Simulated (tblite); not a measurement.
Compound: C7H16Si2.
SMILES with atom numbers: `[CH2:1]1[CH2:2][CH2:3][CH:4]([SiH:5]2[CH2:6][SiH2:7][CH2:8]2)[CH2:9]1` (hydrogens: H10, H11 on C1; H12, H13 on C2; H14, H15 on C3; H16 on C4; H17 on Si5; H18, H19 on C6; H20, H21 on Si7; H22, H23 on C8; H24, H25 on C9)

Cartesian coordinates in Å at the GFN2-xTB level; atoms count from 1:
```xyz
25
C7H16Si2 angstrom
C     -2.295   -0.836    1.173
C     -2.803    0.532    0.675
C     -1.652    1.132   -0.146
C     -0.784   -0.064   -0.534
Si     0.959    0.403   -1.128
C      2.053    1.236    0.213
Si     3.153   -0.327    0.374
C      2.192   -1.069   -1.110
C     -0.828   -0.910    0.736
H     -2.861   -1.639    0.700
H     -2.403   -0.944    2.251
H     -3.076    1.184    1.505
H     -3.689    0.404    0.053
H     -2.008    1.683   -1.015
H     -1.073    1.820    0.472
H     -1.302   -0.616   -1.325
H      0.864    1.140   -2.399
H      2.592    2.104   -0.157
H      1.547    1.553    1.121
H      4.584   -0.110    0.150
H      2.955   -1.057    1.629
H      2.787   -1.137   -2.016
H      1.762   -2.053   -0.947
H     -0.186   -0.468    1.500
H     -0.499   -1.935    0.571
```

Method: GFN2-xTB as coded in tblite; computed harmonic values from a numerical Hessian at the method's own geometry, unscaled. Against measured fundamentals such values can be off by several per cent, at times by over 20. Modes of hydrogen on silicon can be 10 to 20 % off. One conformer, not necessarily the lowest.

Harmonic wavenumbers (cm⁻¹): 36.3, 43.6, 46.2, 97.0, 132.6, 184.0, 223.8, 345.5, 366.4, 435.2, 461.5, 487.9, 543.3, 602.8, 613.9, 618.6, 621.3, 680.7, 685.1, 709.6, 742.5, 768.4, 780.1, 798.0, 834.6, 849.4, 911.9, 952.0, 957.1, 965.2, 996.4, 1012.9, 1023.5, 1079.0, 1086.3, 1115.5, 1122.5, 1150.9, 1188.6, 1206.0, 1222.5, 1254.7, 1266.8, 1307.4, 1314.9, 1330.2, 1333.0, 1466.7, 1468.8, 1485.2, 1496.5, 1499.6, 1515.2, 2184.4, 2226.8, 2242.6, 2924.6, 2964.9, 2971.8, 2977.6, 2993.5, 2995.4, 3003.2, 3006.1, 3006.3, 3008.0, 3013.3, 3016.6, 3021.2.

A = 2419, B = 646.4, C = 612.3 MHz; mass 156.079 u (most abundant isotopes); point group C1, symmetry number 1.

Zero-point energy?

½Σν̃ = 45497 cm⁻¹ = 544.26 kJ/mol.

What is S at 298.15 K and 1 bar for an ideal gas of classical rigid rotors and harmonic oscillators?

Translation 171.84, rotation 126.34, vibration 153.18: S = 451.4 J/(mol K).

And Cp and H(298.15 K) − H(0)?

Cp = 194.19 J/(mol K), of which vibrations give 160.93 (their classical limit is 69 R = 573.7); H(298.15 K) − H(0) = 32.87 kJ/mol without the zero-point energy, 22.96 from vibrations.

What must be added to the electronic energy to get the Gibbs energy at 298.15 K and 1 bar?

ZPE + [H(298.15 K) − H(0)] − T·S = 544.26 + 32.87 − 134.57 = 442.56 kJ/mol.

Blend soft modes into free rotors: weight 1/[1 + (100 cm⁻¹/ν̃)⁴] for the oscillator and the rest for a rotor with moment μB/(μ + B), μ = h/(8π²ν), B = 10⁻⁴⁴ kg m². What vibrational entropy results?

133.87 J/(mol K) in place of 153.18, which changes −T·S at 298.15 K by +5.76 kJ/mol.

Which modes carry the vibrational entropy at 298.15 K?

36.3 cm⁻¹: 22.81; 43.6 cm⁻¹: 21.29; 46.2 cm⁻¹: 20.81; 97.0 cm⁻¹: 14.70; 132.6 cm⁻¹: 12.17; 184.0 cm⁻¹: 9.57 J/(mol K); the other 63 give 51.83 together.

How do the functions run with temperature in this model?

```tsv
T (K)	S (J/(mol K))	Cp (J/(mol K))	H − H(0) (kJ/mol)	G − H(0) (kJ/mol)	ln q(vib)
150	352.9	105.9	10.89	-42.04	4.60
250	419.9	163.7	24.26	-80.72	7.68
400	517.1	254.9	55.81	-151.03	12.37
600	638.9	345.9	116.50	-266.84	18.83
900	796.9	432.0	234.29	-482.94	28.26
```

q(vib) and H(0) count from the zero-point level.

Hindered rotation and anharmonicity are outside this model. Other conformers, if any are populated, would add a mixing term that is left out. The structure is chiral; the term R ln 2 for an equal mix with its mirror image is left out.

Cost: the GFN2-xTB harmonic vibrations run behind this (25 atoms in its input) took 1.6 s of wall time on one thread of Arm Neoverse V1. The host was shared with other jobs.
